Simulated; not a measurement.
Correlation energies from several functionals, in hartree. Species: Hg2+ [Xe] 4f14 5d10; Mc [Rn] 5f14 6d10 7s2 7p3; Te+ [Kr] 4d10 5s2 5p3; N3+ [He] 2s2; Be2+ [He]. All-electron calculation, non-relativistic Kohn-Sham, exchange-only PBE, spin-polarised, spherical densities, point nucleus. Program: a radial shooting solver on a logarithmic mesh with Libxc functionals. Every spin shell is full or empty, so the densities are truly spherical. Functionals are evaluated on that one density, not self-consistently.

functional     Hg2+       Mc      Te+        N3+       Be2+
PW92        -8.2407  -12.514  -4.8942   -0.29199   -0.15001
Wigner      -4.2430  -6.1763  -2.6600   -0.20351   -0.10420
Chachiyo    -8.1513  -12.392  -4.8293   -0.28607   -0.14677
AM05        -7.7689  -11.882  -4.5641   -0.25611   -0.13069
OP (B88)    -4.2122  -6.3034  -2.5010   -0.12841  -0.065700
r2SCAN      -4.8884  -7.6682  -2.7463   -0.10021  -0.041489
B95         -6.0248  -9.5368  -3.3338   -0.12475  -0.055672
Tao-Mo      -4.7469  -7.4813  -2.6396  -0.076972  -0.031582

Time and hardware: 5 timed runs behind this took 0.1 to 0.54 s of wall time each (median 0.32 s), on one thread (processor not recorded).
